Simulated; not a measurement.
The numbers below are computed, except where a source is named.
All-electron atom: Ts I in [Rn] 5f14 6d10 7s1.5 7p5 6f0.5 (fractional occupations, a model configuration). Code: a radial shooting solver on a logarithmic mesh with Libxc functionals. Model: scalar-relativistic Kohn-Sham, LDA (Slater exchange, Perdew-Zunger correlation), spin-polarised, spherical densities, finite nucleus; open shells are filled with parallel spins first (spin-orbit coupling, left out, can overturn this in heavy ions); Fermi nuclear charge, rms radius 6.13 fm (estimated from 0.836 A^(1/3) + 0.57 fm).

Unscreened Slater integrals over Kohn-Sham orbitals (cm^-1). They are taken over the spin-up orbitals.

integral     value
F0(6f,6f)   7523.0
F2(6f,6f)   4708.2
F4(6f,6f)   3322.8
F6(6f,6f)   2531.0
F0(6f,7p)   8854.8
F2(6f,7p)   156.04
G2(6f,7p)   1.5158
G4(6f,7p)  0.96051
F0(6f,7s)   8855.0
G3(6f,7s)  0.34935
F0(6f,6d)   8855.0
F2(6f,6d)   38.884
F4(6f,6d)  0.64646
G1(6f,6d)  0.25542
G3(6f,6d)  0.15038
G5(6f,6d)  0.10473
F0(7p,7p)    73116
F2(7p,7p)    39904
F0(7p,7s)    84200
G1(7p,7s)    40509
F0(7p,6d)    89146
F2(7p,6d)    30937
G1(7p,6d)    12285
G3(7p,6d)    10288
F0(7s,7s)   106600
F0(7s,6d)   120080
G2(7s,6d)    39662
F0(6d,6d)   146890
F2(6d,6d)    79236
F4(6d,6d)    53879

Derived for the open shells (J is the average intra-shell exchange parameter used in DFT+U). 7p: J = F2/5 = 7981 cm^-1. 6f: F4/F2 = 0.706, F6/F2 = 0.538, J = (286 F2 + 195 F4 + 250 F6)/6435 = 408.3 cm^-1.

Time and hardware: the run behind this took 0.6 s of wall time on one thread (processor not recorded).
